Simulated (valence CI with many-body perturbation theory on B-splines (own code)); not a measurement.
Values are calculated unless marked as measured or tabulated.
# Ra56+ in three bases

Level of theory: configuration interaction combined with many-body perturbation theory (CI+MBPT): four valence electrons over a frozen Dirac-Fock core [Ar] 3d10, a basis of 9 s, 9 p, 8 d, 6 f, 3 g, 1 h functions for each j, with the one-electron correlation potential Σ1, the two-electron term Σ2, the three-electron term Σ3, Breit, model QED; selected CI, second order for the rest, scaled by the run's own slope (own B-spline code, finite nucleus).

No measured spectrum was set against this ion. As an estimate, large intervals hold to a few tenths of a per cent, small ones and those within an open d or f shell to about a per cent.

The reference run has the lowest level (4s^2 4p1/2^2) J=0 and an ionisation energy of 3684.50 eV. Its largest variational space holds 19999 state functions.

Levels are named by their leading jj configuration (3d3/2^4 stands for four electrons in 3d with j = 3/2), which in mixed levels can hold well under half, so a name can repeat and another be missing.

Changed runs:
A. basis 6 s, 6 p, 5 d, 3 f, 1 g
B. basis 5 s, 5 p, 4 d, 2 f

Excitation energies of the reference run in cm⁻¹, and shifts in cm⁻¹:

| Level | Reference | A | B |
| --- | --- | --- | --- |
| (4s^2 4p1/2 4p3/2) J=1 | 1926050 | -154 | -524 |
| (4s^2 4p1/2 4p3/2) J=2 | 1969980 | -35 | -46 |
| (4s 4p1/2^2 4p3/2) J=2 | 3012050 | -154 | -470 |
| (4s 4p1/2^2 4p3/2) J=1 | 3162370 | -19 | +97 |
| (4s^2 4p1/2 4d3/2) J=2 | 3565440 | -27 | +223 |
| (4s^2 4p1/2 4d3/2) J=1 | 3762170 | +275 | +1566 |
| (4s^2 4p3/2^2) J=2 | 3930020 | -160 | -441 |
| (4s^2 4p3/2^2) J=0 | 4025050 | -28 | +60 |
| (4s^2 4p1/2 4d5/2) J=2 | 4073680 | +5.0 | +431 |
| (4s^2 4p1/2 4d5/2) J=3 | 4083420 | +131 | +983 |
| (4s 4p1/2^2 4d3/2) J=1 | 4664010 | -70 | +190 |
| (4s 4p1/2^2 4d3/2) J=2 | 4704270 | +38 | +628 |
| Ionisation energy (eV) | 3684.50 | -0.047 | -0.16 |

Run times: 3 timed runs behind this needed 20 to 42 s of wall time each, on one thread of Intel Xeon Platinum 8559C (Emerald Rapids). The hosts were shared with other jobs, which can slow a run.
